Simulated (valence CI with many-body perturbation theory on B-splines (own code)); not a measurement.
**E1 transitions of Og103+**

Level of theory: valence CI with perturbative core correlation (CI+MBPT): five valence electrons over a frozen Dirac-Fock core [Ne], radial functions for each j: 11 s, 11 p, 10 d, 8 f, 5 g, 2 h, with the one-electron correlation potential Σ1 (screened to all orders), the two-electron term Σ2, the three-electron term Σ3, Breit, model QED; selected single and double excitations, second order for the rest, scaled by the run's own slope (own B-spline code, finite nucleus).

The last digits are not significant, and no measured levels were compared; by estimate large intervals hold to a few tenths of a per cent, small ones and those within an open d or f shell to about a per cent. Among the levels kept, up to 4400 cm⁻¹ of a level comes from second order outside the variational space, and about a tenth of that is noise between levels of different J, which matters for small intervals. The start configuration was taken from a lighter ion of the sequence.

Lines 51 to 100 of 600 in falling wavelength, among levels below 712.03 Ry, chosen from the strongest by gf and those to the six lowest levels. Wavelengths and rates use the calculated energies. Electric multipoles are in the length gauge, E1 and E2 with the static RPA response of the core. Weak lines are less certain than strong ones. Lines between different terms over intervals too small for the method are left out, as are lines whose strength nearly cancels. Where a level lies close to another of its J and parity, the split of strength between their lines is uncertain. The highest levels of a list are the least certain.

Levels are named by their leading jj configuration (3d3/2^4 stands for four electrons in 3d with j = 3/2), which in mixed levels can hold well under half, so a name can repeat and another be missing. Letters in brackets count levels of one name in rising energy.

```csv
λ vac (nm),Upper,Lower,A (s⁻¹),S (a.u.) with core polarisation,S without
3.283,(3s 3p1/2 3p3/2^2 3d5/2) J=9/2 [c],(3s^2 3p3/2^2 3d5/2) J=9/2,6.27e+10,1.09e-02,1.11e-02
3.272,(3s 3p1/2 3p3/2^2 3d5/2) J=7/2 [c],(3s^2 3p3/2^2 3d5/2) J=9/2,6.87e+10,9.51e-03,9.61e-03
3.255,(3s 3p1/2^2 3d5/2^2) J=7/2,(3s^2 3p1/2 3d5/2^2) J=7/2,3.60e+10,4.91e-03,4.97e-03
3.245,(3p1/2^2 3p3/2^2 3d3/2) J=5/2,(3s 3p1/2 3p3/2^2 3d3/2) J=7/2 [b],6.60e+10,6.68e-03,6.76e-03
3.229,(3s 3p1/2 3p3/2 3d3/2^2) J=9/2,(3s 3p1/2 3p3/2^2 3d3/2) J=7/2 [b],2.84e+10,4.73e-03,4.78e-03
3.225,(3s 3p1/2 3p3/2^2 3d5/2) J=5/2 [c],(3s^2 3p3/2^2 3d5/2) J=7/2,5.93e+10,5.90e-03,5.96e-03
3.220,(3s 3p1/2^2 3p3/2 3d3/2) J=5/2 [b],(3s^2 3p1/2 3p3/2 3d3/2) J=7/2,1.05e+11,1.04e-02,1.05e-02
3.216,(3s 3p1/2^2 3p3/2^2) J=3/2,(3s^2 3p1/2 3p3/2^2) J=3/2,4.35e+10,2.85e-03,2.88e-03
3.216,(3s 3p1/2^2 3d3/2 3d5/2) J=5/2 [b],(3s^2 3p1/2 3d3/2 3d5/2) J=7/2 [a],5.00e+10,4.93e-03,4.98e-03
3.190,(3s 3p1/2^2 3p3/2 3d5/2) J=7/2 [b],(3s^2 3p1/2 3p3/2 3d5/2) J=9/2,8.68e+10,1.11e-02,1.13e-02
3.185,(3s 3p1/2 3p3/2^2 3d3/2) J=3/2 [b],(3s 3p1/2 3p3/2^3) J=5/2,1.56e+11,9.96e-03,1.01e-02
3.183,(3s 3p1/2 3p3/2 3d3/2^2) J=5/2 [e],(3s^2 3p3/2 3d3/2^2) J=7/2,6.99e+10,6.67e-03,6.75e-03
3.176,(3s 3p1/2 3p3/2^2 3d3/2) J=5/2 [e],(3s^2 3p3/2^2 3d3/2) J=7/2,9.06e+10,8.59e-03,8.69e-03
3.141,(3s 3p1/2^2 3p3/2^2) J=1/2,(3s^2 3p1/2 3p3/2^2) J=3/2,6.56e+08,2.01e-05,2.02e-05
3.134,(3s 3p1/2 3p3/2 3d3/2^2) J=5/2 [a],(3s 3p1/2 3p3/2^2 3d3/2) J=7/2 [a],6.52e+10,5.94e-03,6.00e-03
3.133,(3s^2 3p1/2 3p3/2 3d3/2) J=5/2 [a],(3s^2 3p1/2 3p3/2^2) J=5/2,2.65e+10,2.41e-03,2.44e-03
3.071,(3s^2 3p1/2^2 4f5/2) J=5/2,(3s^2 3p1/2^2 4d3/2) J=3/2,6.15e+11,5.27e-02,5.28e-02
3.064,(3p1/2^2 3p3/2^2 3d3/2) J=7/2,(3s 3p1/2 3p3/2^2 3d3/2) J=9/2,1.83e+11,2.08e-02,2.11e-02
3.060,(3s^2 3p1/2 3p3/2 3d3/2) J=3/2 [a],(3s^2 3p1/2 3p3/2^2) J=5/2,5.80e+10,3.28e-03,3.31e-03
3.060,(3s 3p1/2^2 3d3/2^2) J=5/2,(3s 3p1/2^2 3p3/2 3d3/2) J=3/2 [b],5.20e+10,4.41e-03,4.45e-03
3.045,(3s 3p1/2^2 3p3/2 3d5/2) J=7/2 [b],(3s^2 3p1/2 3p3/2 3d5/2) J=7/2 [a],4.27e+10,4.76e-03,4.81e-03
3.013,(3s^2 3p1/2 3p3/2 3d3/2) J=5/2 [a],(3s^2 3p1/2 3p3/2^2) J=3/2,1.09e+09,8.86e-05,8.96e-05
3.008,(3p1/2^2 3p3/2^2 3d3/2) J=1/2,(3s 3p1/2 3p3/2^2 3d3/2) J=3/2 [b],1.95e+11,5.23e-03,5.28e-03
2.992,(3s^2 3p1/2 3p3/2 3d3/2) J=7/2,(3s^2 3p1/2 3p3/2^2) J=5/2,9.20e+09,9.73e-04,9.82e-04
2.991,(3p1/2^2 3p3/2 3d3/2^2) J=5/2,(3p1/2^2 3p3/2^2 3d3/2) J=7/2,2.02e+11,1.60e-02,1.61e-02
2.988,(3p1/2^2 3p3/2 3d3/2^2) J=3/2,(3s 3p1/2 3p3/2 3d3/2^2) J=5/2 [a],1.21e+11,6.40e-03,6.46e-03
2.946,(3s^2 3p1/2 3p3/2 3d3/2) J=3/2 [a],(3s^2 3p1/2 3p3/2^2) J=3/2,1.94e+09,9.79e-05,9.82e-05
2.940,(3s^2 3p1/2 3p3/2 3d3/2) J=1/2 [a],(3s^2 3p1/2 3p3/2^2) J=3/2,1.66e+10,4.18e-04,4.21e-04
2.917,(3s^2 3p1/2^2 3d3/2) J=3/2,(3s^2 3p1/2^2 3p3/2) J=3/2,3.73e+10,1.83e-03,1.84e-03
2.748,(3s^2 3p1/2 3d3/2 3d5/2) J=9/2,(3s^2 3p1/2 3p3/2 3d5/2) J=9/2,3.86e+10,3.95e-03,3.99e-03
2.673,(3s^2 3p1/2^2 4d5/2) J=5/2,(3s^2 3p1/2^2 4p3/2) J=3/2,1.51e+12,8.53e-02,8.54e-02
2.604,(3s^2 3p1/2 3p3/2 3d3/2) J=1/2 [b],(3s^2 3p1/2 3p3/2^2) J=1/2,1.98e+09,3.45e-05,3.52e-05
2.580,(3s^2 3p1/2 3p3/2 3d3/2) J=3/2 [b],(3s^2 3p1/2 3p3/2^2) J=1/2,6.17e+09,2.09e-04,2.11e-04
2.570,(3s^2 3p1/2 3p3/2 3d3/2) J=5/2 [b],(3s^2 3p1/2 3p3/2^2) J=5/2,7.28e+09,3.66e-04,3.70e-04
2.536,(3s 3p1/2^2 3d3/2 3d5/2) J=9/2,(3s 3p1/2^2 3p3/2 3d5/2) J=9/2,4.39e+10,3.54e-03,3.57e-03
2.489,(3s^2 3p1/2 3p3/2 3d3/2) J=5/2 [b],(3s^2 3p1/2 3p3/2^2) J=3/2,5.90e+09,2.69e-04,2.71e-04
2.425,(3s^2 3p1/2 3p3/2 3d3/2) J=3/2 [b],(3s^2 3p1/2 3p3/2^2) J=5/2,4.35e+09,1.22e-04,1.25e-04
2.373,(3s^2 3p1/2 3p3/2 3d3/2) J=1/2 [b],(3s^2 3p1/2 3p3/2^2) J=3/2,2.90e+10,3.83e-04,3.86e-04
1.238,(3s 3p1/2^2 3d5/2^2) J=7/2,(3s^2 3p1/2 3d3/2 3d5/2) J=5/2 [b],7.07e+11,5.30e-03,5.33e-03
1.158,(3s 3p1/2^2 3d3/2 3d5/2) J=5/2 [b],(3s^2 3p1/2 3d3/2^2) J=5/2,3.54e+11,1.63e-03,1.64e-03
1.157,(3s 3p1/2 3p3/2^2 3d5/2) J=1/2 [b],(3s 3p1/2 3p3/2^3) J=3/2 [b],1.11e+12,1.70e-03,1.72e-03
1.149,(3s 3p1/2^2 3d3/2 3d5/2) J=7/2 [b],(3s^2 3p1/2 3d3/2^2) J=5/2,1.29e+12,7.70e-03,7.75e-03
1.145,(3s^2 3p1/2 3p3/2 3d5/2) J=3/2 [a],(3s^2 3p1/2 3p3/2^2) J=1/2,1.87e+10,5.54e-05,5.58e-05
1.139,(3s^2 3p1/2 3p3/2 3d5/2) J=7/2 [a],(3s^2 3p1/2 3p3/2^2) J=5/2,1.04e+10,6.10e-05,6.14e-05
1.133,(3s 3p1/2^2 3d5/2^2) J=7/2,(3s^2 3p1/2 3d3/2 3d5/2) J=5/2 [a],7.80e+11,4.47e-03,4.50e-03
1.128,(3s 3p1/2^2 3d5/2^2) J=5/2,(3s 3p1/2^2 3p3/2 3d5/2) J=3/2 [b],1.47e+12,6.26e-03,6.30e-03
1.127,(3s 3p1/2^2 3d5/2^2) J=9/2,(3s 3p1/2^2 3p3/2 3d5/2) J=7/2 [b],1.06e+12,7.51e-03,7.56e-03
1.123,(3s^2 3p3/2^2 3d5/2) J=1/2,(3s^2 3p3/2^3) J=3/2,2.21e+12,3.10e-03,3.12e-03
1.120,(3s^2 3p1/2 3d5/2^2) J=3/2,(3s^2 3p1/2 3p3/2 3d5/2) J=1/2,2.28e+12,6.32e-03,6.37e-03
1.115,(3s 3p1/2^2 3p3/2 3d5/2) J=3/2 [a],(3s 3p1/2^2 3p3/2^2) J=3/2,1.70e+12,4.66e-03,4.69e-03
```

The run behind this took 3 min of wall time on one thread of Arm Neoverse V1. The host was shared with other jobs, which can slow a run.
